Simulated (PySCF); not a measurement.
PySCF input for B(Cl)(SH)2 (BClH2S2), SMILES SB(S)Cl, CAM-B3LYP/def2-TZVPD. Coordinates come from a PBE0-D3(BJ)/def2-SVP optimisation. One conformer was computed; it need not be the lowest.

```python
import numpy as np
from pyscf import gto, scf, dft, lo
from pyscf.data import radii
from pyscf.prop.polarizability import rks as pol

mol = gto.M(
    atom='''
    B     0.00000000    0.00000000    0.00916907
    Cl    0.00000000   -0.00000002   -1.75205800
    S     0.00000000   -1.61732748    0.79915709
    H     0.00000000   -1.20009116    2.08305717
    S     0.00000000    1.61732749    0.79915706
    H     0.00000000    1.20009120    2.08305714
    ''',
    basis='def2-TZVPD',
    charge=0,
    spin=0,
    symmetry=True,
    max_memory=1600,
    verbose=4,
)
mf = dft.RKS(mol, xc='cam-b3lyp').density_fit(auxbasis='def2-universal-jkfit')
mf.grids.level = 3
mf.conv_tol = 1e-10
mf.max_cycle = 100
mf.kernel()
mf.analyze()

# [left out here: the lines that compute and print the populations, bond orders and multipoles]
```

Program output:

```
PySCF version 2.14.0

[INPUT] verbose = 4
[INPUT] num. atoms = 6
[INPUT] num. electrons = 56
[INPUT] charge = 0
[INPUT] spin (= nelec alpha-beta = 2S) = 0
[INPUT] symmetry True subgroup None
[INPUT] Mole.unit = angstrom
[INPUT] Symbol           X                Y                Z      unit          X                Y                Z       unit  Magmom
[INPUT]  1 B      0.000000000000   0.000000000000   0.009169070000 AA    0.000000000000   0.000000000000   0.017327031117 Bohr   0.0
[INPUT]  2 Cl     0.000000000000  -0.000000020000  -1.752058000000 AA    0.000000000000  -0.000000037795  -3.310909774353 Bohr   0.0
[INPUT]  3 S      0.000000000000  -1.617327480000   0.799157090000 AA    0.000000000000  -3.056305990933   1.510188030604 Bohr   0.0
[INPUT]  4 H      0.000000000000  -1.200091160000   2.083057170000 AA    0.000000000000  -2.267843616912   3.936407553112 Bohr   0.0
[INPUT]  5 S      0.000000000000   1.617327490000   0.799157060000 AA    0.000000000000   3.056306009830   1.510187973913 Bohr   0.0
[INPUT]  6 H      0.000000000000   1.200091200000   2.083057140000 AA    0.000000000000   2.267843692501   3.936407496420 Bohr   0.0

nuclear repulsion = 234.678761734837
point group symmetry = C2v
symmetry origin: [ 0.00000000e+00 -4.72431525e-09  2.02470662e-09]
symmetry axis x: [-1. -0. -0.]
symmetry axis y: [ 0.00000000e+00  1.00000000e+00 -1.02819434e-09]
symmetry axis z: [0.00000000e+00 1.02819434e-09 1.00000000e+00]
num. orbitals of irrep A1 = 75
num. orbitals of irrep A2 = 25
num. orbitals of irrep B1 = 36
num. orbitals of irrep B2 = 57
number of shells = 71
number of NR pGTOs = 290
number of NR cGTOs = 193
basis = def2-TZVPD
ecp = {}


******** <class 'pyscf.df.df_jk.DFSymAdaptedRKS'> ********
method = DFSymAdaptedRKS
initial guess = minao
damping factor = 0
level_shift factor = 0
DIIS = <class 'pyscf.scf.diis.CDIIS'>
diis_start_cycle = 1
diis_space = 8
diis_damp = 0
SCF conv_tol = 1e-10
SCF conv_tol_grad = None
SCF max_cycles = 100
direct_scf = False
[...]
MO #137 (B2 #40), energy= 1.92851482184201 occ= 0
MO #138 (B1 #26), energy= 1.94244285049029 occ= 0
MO #139 (A1 #55), energy= 1.9436584506416 occ= 0
MO #140 (B2 #41), energy= 1.94441908539424 occ= 0
MO #141 (A2 #19), energy= 1.98307897359857 occ= 0
MO #142 (B1 #27), energy= 1.99813965326874 occ= 0
MO #143 (A1 #56), energy= 2.0127817292391 occ= 0
MO #144 (A2 #20), energy= 2.02245607948953 occ= 0
MO #145 (A1 #57), energy= 2.05801917596679 occ= 0
MO #146 (B1 #28), energy= 2.06955079919331 occ= 0
MO #147 (A2 #21), energy= 2.0880196237578 occ= 0
MO #148 (A1 #58), energy= 2.09608813242756 occ= 0
MO #149 (B2 #42), energy= 2.09659656289115 occ= 0
MO #150 (B2 #43), energy= 2.14327575598017 occ= 0
MO #151 (B1 #29), energy= 2.14574728575427 occ= 0
MO #152 (A1 #59), energy= 2.16058556635844 occ= 0
MO #153 (B2 #44), energy= 2.1755699007656 occ= 0
MO #154 (B1 #30), energy= 2.19138816907134 occ= 0
MO #155 (A1 #60), energy= 2.20421364121789 occ= 0
MO #156 (B2 #45), energy= 2.2278506587971 occ= 0
MO #157 (A2 #22), energy= 2.24216223142479 occ= 0
MO #158 (B1 #31), energy= 2.3080530893054 occ= 0
MO #159 (B2 #46), energy= 2.32153998991749 occ= 0
MO #160 (A2 #23), energy= 2.427390610441 occ= 0
MO #161 (A1 #61), energy= 2.44928042600633 occ= 0
MO #162 (B1 #32), energy= 2.46849485490298 occ= 0
MO #163 (B2 #47), energy= 2.49267374667815 occ= 0
MO #164 (A1 #62), energy= 2.49765676899552 occ= 0
MO #165 (B2 #48), energy= 2.60063567640287 occ= 0
MO #166 (A1 #63), energy= 2.62881878730386 occ= 0
MO #167 (A2 #24), energy= 2.7215913675437 occ= 0
MO #168 (B1 #33), energy= 2.7320368036515 occ= 0
MO #169 (B2 #49), energy= 2.77154193064398 occ= 0
MO #170 (A1 #64), energy= 2.79856513966726 occ= 0
MO #171 (A1 #65), energy= 2.90180708704045 occ= 0
MO #172 (B2 #50), energy= 2.96647320070786 occ= 0
MO #173 (A1 #66), energy= 2.9666402421942 occ= 0
MO #174 (B1 #34), energy= 2.98870434140051 occ= 0
MO #175 (B2 #51), energy= 3.0272348425147 occ= 0
MO #176 (A1 #67), energy= 3.11538248572077 occ= 0
MO #177 (A1 #68), energy= 3.17124222839647 occ= 0
MO #178 (B2 #52), energy= 3.21747908375523 occ= 0
MO #179 (B2 #53), energy= 3.37609589021336 occ= 0
MO #180 (A1 #69), energy= 3.57536488495834 occ= 0
MO #181 (B1 #35), energy= 9.05096832598845 occ= 0
MO #182 (A2 #25), energy= 9.06423278143253 occ= 0
MO #183 (B2 #54), energy= 9.13559514544897 occ= 0
MO #184 (A1 #70), energy= 9.20627386186515 occ= 0
MO #185 (B2 #55), energy= 9.49166331400225 occ= 0
MO #186 (A1 #71), energy= 9.56321025533323 occ= 0
MO #187 (B1 #36), energy= 10.9186358086066 occ= 0
MO #188 (B2 #56), energy= 10.9986743239738 occ= 0
MO #189 (A1 #72), energy= 11.3819838360516 occ= 0
MO #190 (A1 #73), energy= 14.427217308295 occ= 0
MO #191 (B2 #57), energy= 19.5730568997792 occ= 0
MO #192 (A1 #74), energy= 19.6622843001218 occ= 0
MO #193 (A1 #75), energy= 25.7266022669933 occ= 0
 ** Mulliken pop on meta-lowdin orthogonal AOs  **
 ** Mulliken pop  **
pop of  0 B 1s            1.99967
pop of  0 B 2s            0.83290
pop of  0 B 3s            0.00743
pop of  0 B 4s            0.00009
pop of  0 B 5s            0.00025
pop of  0 B 6s            0.00061
pop of  0 B 2px           0.54872
pop of  0 B 2py           0.86299
pop of  0 B 2pz           0.76204
pop of  0 B 3px           0.00147
pop of  0 B 3py           0.00855
pop of  0 B 3pz           0.00781
pop of  0 B 4px           0.00040
pop of  0 B 4py           0.00034
pop of  0 B 4pz           0.00084
pop of  0 B 3dxy          0.00379
pop of  0 B 3dyz          0.00420
pop of  0 B 3dz^2         0.00279
pop of  0 B 3dxz          0.00414
pop of  0 B 3dx2-y2       0.00336
pop of  0 B 4dxy          0.00002
pop of  0 B 4dyz          0.00055
pop of  0 B 4dz^2         0.00108
pop of  0 B 4dxz          0.00006
pop of  0 B 4dx2-y2       0.00071
pop of  0 B 5dxy          0.00001
pop of  0 B 5dyz          0.00288
pop of  0 B 5dz^2         0.00080
pop of  0 B 5dxz          0.00017
pop of  0 B 5dx2-y2       0.00023
pop of  0 B 4f-3          0.00146
pop of  0 B 4f-2          0.00001
pop of  0 B 4f-1          0.00016
pop of  0 B 4f+0          0.00184
pop of  0 B 4f+1          0.00050
pop of  0 B 4f+2          0.00171
pop of  0 B 4f+3          0.00076
pop of  1 Cl 1s           1.99999
pop of  1 Cl 2s           1.99968
pop of  1 Cl 3s           1.80583
pop of  1 Cl 4s           0.00367
pop of  1 Cl 5s           0.00049
pop of  1 Cl 6s           0.00023
pop of  1 Cl 2px          1.99991
pop of  1 Cl 2py          1.99992
pop of  1 Cl 2pz          1.99989
pop of  1 Cl 3px          1.85753
pop of  1 Cl 3py          1.94140
pop of  1 Cl 3pz          1.43895
pop of  1 Cl 4px          0.00155
pop of  1 Cl 4py          0.00517
pop of  1 Cl 4pz          0.00354
pop of  1 Cl 5px          0.00009
pop of  1 Cl 5py          0.00009
pop of  1 Cl 5pz          0.00054
pop of  1 Cl 6px          0.00019
pop of  1 Cl 6py          0.00024
pop of  1 Cl 6pz          0.00020
pop of  1 Cl 7px          0.00002
pop of  1 Cl 7py          0.00002
pop of  1 Cl 7pz          0.00013
pop of  1 Cl 3dxy         0.00029
pop of  1 Cl 3dyz         0.00159
pop of  1 Cl 3dz^2        0.01203
pop of  1 Cl 3dxz         0.00290
pop of  1 Cl 3dx2-y2      0.00006
pop of  1 Cl 4dxy         0.00011
pop of  1 Cl 4dyz         0.00116
pop of  1 Cl 4dz^2        0.00028
pop of  1 Cl 4dxz         0.00013
pop of  1 Cl 4dx2-y2      0.00007
pop of  1 Cl 5dxy         0.00004
pop of  1 Cl 5dyz         0.00029
pop of  1 Cl 5dz^2        0.00030
pop of  1 Cl 5dxz         0.00011
pop of  1 Cl 5dx2-y2      0.00012
pop of  1 Cl 4f-3         0.00000
pop of  1 Cl 4f-2         0.00003
pop of  1 Cl 4f-1         0.00019
pop of  1 Cl 4f+0         0.00072
pop of  1 Cl 4f+1         0.00025
pop of  1 Cl 4f+2         0.00001
pop of  1 Cl 4f+3         0.00000
pop of  2 S 1s            1.99999
pop of  2 S 2s            1.99966
pop of  2 S 3s            1.65004
pop of  2 S 4s            0.00397
pop of  2 S 5s            0.00065
pop of  2 S 6s            0.00037
pop of  2 S 2px           1.99990
pop of  2 S 2py           1.99987
pop of  2 S 2pz           1.99983
pop of  2 S 3px           1.77940
pop of  2 S 3py           1.45435
pop of  2 S 3pz           1.08163
pop of  2 S 4px           0.00128
pop of  2 S 4py           0.00263
pop of  2 S 4pz           0.01039
pop of  2 S 5px           0.00009
pop of  2 S 5py           0.00092
pop of  2 S 5pz           0.00114
pop of  2 S 6px           0.00027
pop of  2 S 6py           0.00024
pop of  2 S 6pz           0.00010
pop of  2 S 7px           0.00001
pop of  2 S 7py           0.00010
pop of  2 S 7pz           0.00006
pop of  2 S 3dxy          0.00418
pop of  2 S 3dyz          0.00750
pop of  2 S 3dz^2         0.00791
pop of  2 S 3dxz          0.00037
pop of  2 S 3dx2-y2       0.00824
pop of  2 S 4dxy          0.00013
pop of  2 S 4dyz          0.00042
pop of  2 S 4dz^2         0.00164
pop of  2 S 4dxz          0.00030
pop of  2 S 4dx2-y2       0.00049
pop of  2 S 5dxy          0.00018
pop of  2 S 5dyz          0.00043
pop of  2 S 5dz^2         0.00018
pop of  2 S 5dxz          0.00010
pop of  2 S 5dx2-y2       0.00027
pop of  2 S 4f-3          0.00035
pop of  2 S 4f-2          0.00004
pop of  2 S 4f-1          0.00024
pop of  2 S 4f+0          0.00064
pop of  2 S 4f+1          0.00020
pop of  2 S 4f+2          0.00019
pop of  2 S 4f+3          0.00022
pop of  3 H 1s            0.89100
pop of  3 H 2s            0.00614
pop of  3 H 3s            0.00118
pop of  3 H 2px           0.00160
pop of  3 H 2py           0.00042
pop of  3 H 2pz           0.00374
pop of  3 H 3px           0.00015
pop of  3 H 3py           0.00139
pop of  3 H 3pz           0.00068
pop of  4 S 1s            1.99999
pop of  4 S 2s            1.99966
pop of  4 S 3s            1.65004
pop of  4 S 4s            0.00397
pop of  4 S 5s            0.00065
pop of  4 S 6s            0.00037
pop of  4 S 2px           1.99990
pop of  4 S 2py           1.99987
pop of  4 S 2pz           1.99983
pop of  4 S 3px           1.77940
pop of  4 S 3py           1.45435
pop of  4 S 3pz           1.08163
pop of  4 S 4px           0.00128
pop of  4 S 4py           0.00263
pop of  4 S 4pz           0.01039
pop of  4 S 5px           0.00009
pop of  4 S 5py           0.00092
pop of  4 S 5pz           0.00114
pop of  4 S 6px           0.00027
pop of  4 S 6py           0.00024
pop of  4 S 6pz           0.00010
pop of  4 S 7px           0.00001
pop of  4 S 7py           0.00010
pop of  4 S 7pz           0.00006
pop of  4 S 3dxy          0.00418
pop of  4 S 3dyz          0.00750
pop of  4 S 3dz^2         0.00791
pop of  4 S 3dxz          0.00037
pop of  4 S 3dx2-y2       0.00824
pop of  4 S 4dxy          0.00013
pop of  4 S 4dyz          0.00042
pop of  4 S 4dz^2         0.00164
pop of  4 S 4dxz          0.00030
pop of  4 S 4dx2-y2       0.00049
pop of  4 S 5dxy          0.00018
pop of  4 S 5dyz          0.00043
pop of  4 S 5dz^2         0.00018
pop of  4 S 5dxz          0.00010
pop of  4 S 5dx2-y2       0.00027
pop of  4 S 4f-3          0.00035
pop of  4 S 4f-2          0.00004
pop of  4 S 4f-1          0.00024
pop of  4 S 4f+0          0.00064
pop of  4 S 4f+1          0.00020
pop of  4 S 4f+2          0.00019
pop of  4 S 4f+3          0.00022
pop of  5 H 1s            0.89100
pop of  5 H 2s            0.00614
pop of  5 H 3s            0.00118
pop of  5 H 2px           0.00160
pop of  5 H 2py           0.00042
pop of  5 H 2pz           0.00374
pop of  5 H 3px           0.00015
pop of  5 H 3py           0.00139
pop of  5 H 3pz           0.00068
 [note: PySCF takes these on meta-Lowdin orbitals]
 ** Mulliken atomic charges  **
charge of    0B =     -0.06531
charge of    1Cl =     -0.07995
charge of    2S =     -0.02107
charge of    3H =      0.09370
charge of    4S =     -0.02107
charge of    5H =      0.09370
Dipole moment(X, Y, Z, Debye):  0.00000,  0.00000,  2.18578
Mulliken charges [ 0.5075 -0.2123 -0.2537  0.106  -0.2537  0.106 ] spin [0. 0. 0. 0. 0. 0.]
lowdin charges [-1.6971  0.5705  0.7071 -0.1438  0.7071 -0.1438] spin [0. 0. 0. 0. 0. 0.]
meta_lowdin charges [-0.0653 -0.08   -0.0211  0.0937 -0.0211  0.0937] spin [0. 0. 0. 0. 0. 0.]
IAO charges [-0.0719 -0.0793 -0.0123  0.088  -0.0123  0.088 ] spin [0. 0. 0. 0. 0. 0.]
bond order B1-Cl2: Mayer 1.099, Wiberg (Lowdin) 2.316
bond order B1-S3: Mayer 1.177, Wiberg (Lowdin) 1.976
bond order Cl2-S3: Mayer 0.025, Wiberg (Lowdin) 0.383
bond order B1-H4: Mayer -0.001, Wiberg (Lowdin) 0.263
bond order S3-H4: Mayer 1.002, Wiberg (Lowdin) 1.244
bond order B1-S5: Mayer 1.177, Wiberg (Lowdin) 1.976
bond order Cl2-S5: Mayer 0.025, Wiberg (Lowdin) 0.383
bond order S3-S5: Mayer 0.039, Wiberg (Lowdin) 0.321
bond order B1-H6: Mayer -0.001, Wiberg (Lowdin) 0.263
bond order S5-H6: Mayer 1.002, Wiberg (Lowdin) 1.244
dipole / D [0.     0.     2.1858] traceless quadrupole (Buckingham) / D A [[-3.4552  0.      0.    ]
 [ 0.     -3.8438 -0.    ]
 [ 0.     -0.      7.2991]]
ESP charges [-0.0469  0.015  -0.163   0.179  -0.163   0.179 ]
Isotropic polarizability 70.992941781
Polarizability anisotropy 27.8177337874
```

Self-consistency was reached.
